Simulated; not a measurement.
Ideal-gas functions of C$_{2}$H$_{5}$NSi, SMILES `C#CN[SiH3]` at 298.15 K and 1 bar, from a frequency run at PBE0-D4/def2-TZVP.

Molar mass 71.15 g/mol, point group Cs (symmetry number 1), electronic degeneracy 1, moments of inertia 20.143, 166.588, 180.862 u Å². Harmonic wavenumbers (cm⁻¹, unscaled): 97, 149, 202, 435, 464, 509, 659, 694, 701, 832, 926, 946, 977, 1157, 1363, 2234, 2237, 2247, 2258, 3496, 3617.

Use S(trans) = R[1.5 ln M + 2.5 ln T − 1.1517]; rotational temperatures θ = 24.2544 K / I; S(rot) = R[ln(√π/σ · √(T³/θAθBθC)) + 1.5]; for each mode x = 1.438777 ν̃/T, S = R[x/(eˣ − 1) − ln(1 − e⁻ˣ)] and H = RT x/(eˣ − 1); 1 cm⁻¹ = 0.0119627 kJ/mol; R = 8.31446 J/(mol·K).

**Question.** By hand: the entropy, in J/(mol·K).

**Answer.** Translation 162.0. Rotation: θ = 1.2041, 0.1456, 0.1341 K, giving 103.9. Vibration, mode by mode: 14.70, 11.23, 8.85, 3.52, 3.16, 2.66, 1.50, 1.31, 1.28, 0.76, 0.53, 0.49, 0.43, 0.21, 0.09, 0.00, 0.00, 0.00, 0.00, 0.00, 0.00, in all 50.7. Electronic 0.0. Sum 316.6 J/(mol·K).

**Question.** By hand: H − E and G − E in kJ/mol, counted from the electronic energy.

**Answer.** Zero-point energy ½ × 26200 × 0.0119627 = 156.7; thermal vibration 8.6; translation, rotation and pV give 4 RT = 9.9. H − E = 175.2 kJ/mol, and G − E = 175.2 − 298.15 × 316.6/1000 = 80.8 kJ/mol.

Vibration gives 16 % of the entropy, 25.9 J/(mol·K) of it from the modes under 150 cm⁻¹: soft modes count most, and the harmonic formula is weakest for them.

Wall-clock times of runs on this molecule (9 atoms): PBE0-D4/def2-TZVP relaxation, 21 s; PBE0-D4/def2-TZVP vibrational analysis, 92 s. They ran on 2 threads of AMD EPYC 7B13. The hosts were shared, so the times are rough. The program was a development build.
